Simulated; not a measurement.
C6H16Sn2⁺, that is cyclo-(Me2SnCH2)2 with one electron fewer. Charge 1, multiplicity 2. Geometry PBE-D4/def2-SVP, that of the neutral singlet.

```xyz
24

Sn    0.478   -1.254    0.823
C     2.361   -1.357    1.914
C    -0.657   -3.105    1.013
C    -0.699    0.560    1.260
Sn   -0.479    1.254   -0.822
C     0.662    3.101   -1.015
C    -2.363    1.363   -1.912
C     0.696   -0.561   -1.260
H     2.169   -1.522    2.993
H     2.917   -0.408    1.790
H     2.982   -2.190    1.529
H    -0.097   -3.945    0.557
H    -1.631   -3.000    0.496
H    -0.842   -3.333    2.082
H    -1.747    0.358    1.561
H    -0.235    1.229    2.012
H     1.603    3.020   -0.438
H     0.909    3.287   -2.079
H     0.075    3.956   -0.627
H    -2.994    2.176   -1.504
H    -2.173    1.558   -2.986
H    -2.907    0.403   -1.813
H     0.230   -1.231   -2.011
H     1.744   -0.360   -1.562
```

In the def2 sets Sn takes a core potential; there is no spin–orbit coupling. B3LYP takes the VWN-RPA correlation.

Question: Estimate the α-spin orbital energies around the gap (eV) with PBE-D4/def2-TZVP, B3LYP-D4/def2-TZVP, PBE0-D4/def2-TZVP.

Answer: 
```tsv
orbital	PBE-D4/def2-TZVP	B3LYP-D4/def2-TZVP	PBE0-D4/def2-TZVP
HOMO−5	-12.32	-13.38	-13.64
HOMO−4	-11.09	-12.19	-12.40
HOMO−3	-10.98	-11.93	-12.16
HOMO−2	-10.91	-11.86	-12.09
HOMO−1	-10.86	-11.79	-12.08
HOMO	-10.30	-11.20	-11.45
LUMO	-4.76	-4.18	-3.85
LUMO+1	-4.57	-4.03	-3.80
LUMO+2	-4.18	-3.59	-3.38
LUMO+3	-4.16	-3.46	-3.13
LUMO+4	-3.40	-2.94	-2.68
LUMO+5	-3.39	-2.85	-2.60
β HOMO	-10.40	-11.00	-11.14
β LUMO	-9.87	-9.54	-9.44
```

Wall-clock times with 24 atoms in the input: B3LYP-D4/def2-TZVP single point, 4.1 s; PBE-D4/def2-TZVP single point, 4.7 s; PBE0-D4/def2-TZVP single point, 7.5 s. They ran on one NVIDIA H100 GPU, with 2 threads of AMD EPYC 7R13. Launch command: `dft run in.yaml --threads 2 --pin off --events-out ev --progress --plain --max-ram 32768MiB --backend cuda --devices 0, --max-vram 18GiB`. The times give a sense of scale, and aren't a controlled comparison. The hosts and some GPUs were shared, and the program was a development build.
